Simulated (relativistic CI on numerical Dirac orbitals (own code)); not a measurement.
# Fl LVIII: computed level list

Calculated at this level of theory: Dirac-Coulomb-Breit CI, KLI orbitals optimised for each configuration, QED by a radiative potential, unscaled Slater integrals (own radial code, finite nucleus).

Configurations in the expansion (outside the closed core [Ar] 3d10): 4s2 4p6 4d10 4f11, 4s2 4p6 4d9 4f12, 4s2 4p6 4d8 4f13, 4s2 4p6 4d10 4f10 5s, 4s2 4p6 4d10 4f9 5s2, 4s2 4p5 4d10 4f12, 4s2 4p6 4d10 4f10 5p, 4s2 4p6 4d9 4f10 5s2, 4s2 4p4 4d10 4f13, 4s 4p6 4d10 4f12, 4s2 4p5 4d9 4f13, 4p6 4d10 4f13, 4s 4p6 4d9 4f13, 4s 4p5 4d10 4f13, 4s 4p6 4d10 4f11 5s, 4p6 4d10 4f12 5s. Levels of other configurations are missing.

The lowest level is 4s2 4p6 4d10 4f11 4I°_15/2, with 73 % of that term; Hund's rules for 4s2 4p6 4d10 4f11 give 4I° with J = 15/2, in agreement.

```
No.      Configuration  Term     J  E (cm⁻¹)    %  Next component (%)  Landé g
  1  4s2 4p6 4d10 4f11   4I°  15/2         0   73              25 2K°    1.151
  2  4s2 4p6 4d10 4f11   2G°   9/2     49058   47              33 4F°    1.137
  3  4s2 4p6 4d10 4f11   2H°  11/2     71546   50              39 4G°    1.134
  4  4s2 4p6 4d10 4f11   2P°   3/2     81978   39              38 2D°    1.159
  5  4s2 4p6 4d10 4f11   2D°   5/2    147791   59              17 4D°    1.148
  6  4s2 4p6 4d10 4f11   2F°   7/2    184609   51              19 4D°    1.143
  7  4s2 4p6 4d10 4f11   4I°  13/2    331425   91               8 2K°    1.083
  8  4s2 4p6 4d10 4f11   2H°   9/2    379119   40              37 4F°    1.039
  9  4s2 4p6 4d10 4f11   2H°  11/2    391615   39              37 4G°    1.118
 10  4s2 4p6 4d10 4f11   4F°   7/2    396609   62              33 2G°    1.099
 11  4s2 4p6 4d10 4f11   2K°  15/2    401954   51              25 4I°    1.058
 12  4s2 4p6 4d10 4f11   4S°   3/2    405490   48              25 2D°    1.318
 13  4s2 4p6 4d10 4f11   4G°   9/2    428947   69              15 4F°    1.151
 14  4s2 4p6 4d10 4f11   2D°   5/2    435175   54              30 4F°    1.150
 15  4s2 4p6 4d10 4f11   2P°   1/2    451290   76              24 4D°    0.497
 16  4s2 4p6 4d10 4f11   2I°  13/2    457475   71              28 2K°    1.026
 17  4s2 4p6 4d10 4f11   2I°  11/2    465201   46              40 2H°    1.029
 18  4s2 4p6 4d10 4f11   2L°  17/2    473486  100                        1.048
 19  4s2 4p6 4d10 4f11   4D°   3/2    478681   43              40 2D°    0.984
 20  4s2 4p6 4d10 4f11   2F°   5/2    486041   37              31 4G°    0.901
 21  4s2 4p6 4d10 4f11   4D°   7/2    486279   65              13 4G°    1.284
 22  4s2 4p6 4d10 4f11   2H°   9/2    533141   57              38 2G°    0.984
 23  4s2 4p6 4d10 4f11   2G°   7/2    585111   77              18 2F°    0.949
 24  4s2 4p6 4d10 4f11   2F°   5/2    688644   91               4 2D°    0.857
 25  4s2 4p6 4d10 4f11   4I°  11/2    688873   72              23 2H°    0.996
 26  4s2 4p6 4d10 4f11   4I°   9/2    722017   41              33 2G°    0.969
 27  4s2 4p6 4d10 4f11   4F°   5/2    761235   51              34 2D°    1.015
 28  4s2 4p6 4d10 4f11   4F°   3/2    764273   33              31 2P°    1.143
 29  4s2 4p6 4d10 4f11   2G°   7/2    765659   51              34 4G°    0.959
 30  4s2 4p6 4d10 4f11   2K°  13/2    768136   63              28 2I°    0.978
```

Energies count from the lowest computed level; ° marks odd parity.

The mean weight of the leading LS term, summed over parents, in these 30 levels is 58 %, and that of the leading jj configuration (from the same eigenvectors) 99 %, so jj coupling describes them better and the LS labels are nominal.

At this charge energies of transitions that change n are usually good to better than 1 %, and those within a shell (Δn = 0) to a few per cent.

LS names give the leading component of a level, which can be under half, so a name can repeat, a term be missing and a line seem to break the LS rules.

The run behind this took 1.4 s of wall time on one thread (processor not recorded).
